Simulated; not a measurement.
The numbers below are computed, except where a source is named.
Task: The mean radii <r> (bohr) of the occupied orbitals of an atom or ion are listed with their occupations. Level of theory: Dirac Kohn-Sham, PW91, spin-unpolarised, spherical densities, finite nucleus; Fermi nuclear charge, rms radius of each element as measured or else 0.836 A^(1/3) + 0.57 fm (a radial shooting solver on a logarithmic mesh with Libxc functionals).

orbital  occ.      <r>
1s1/2       2  0.01240
2s1/2       2  0.05116
2p1/2       2  0.04100
2p3/2       4  0.05208
3s1/2       2   0.1336
3p1/2       2   0.1249
3p3/2       4   0.1448
3d3/2       4   0.1244
3d5/2       6   0.1301
4s1/2       2   0.2887
4p1/2       2   0.2858
4p3/2       4   0.3240
4d3/2       4   0.3182
4d5/2       6   0.3293
4f5/2       6   0.3132
4f7/2       8   0.3185
5s1/2       2   0.5902
5p1/2       2   0.6090
5p3/2       4   0.6897
5d3/2       4   0.7584
5d5/2       6   0.7864
6s1/2       2    1.307
6p1/2       2    1.458
6p3/2       4    1.724
5f5/2       6    1.167
5f7/2       4    1.211

Name the element and its charge. Open shells, if any, fill j = l - 1/2 first.

Result: Z = 98, californium, charge +2: Cf2+ in [Rn] 5f10. The 1s radius gives Z: for a bare nucleus <r> = (2 gamma + 1)/(2Z) with gamma = sqrt(1 - (Z/c)^2), 0.01223 bohr for Z = 98, and screening makes it slightly larger (0.01240 here). The occupations add up to 96, and the charge is Z minus that.

Cost: the calculation behind this took 0.29 s (wall time) on one thread (processor not recorded).
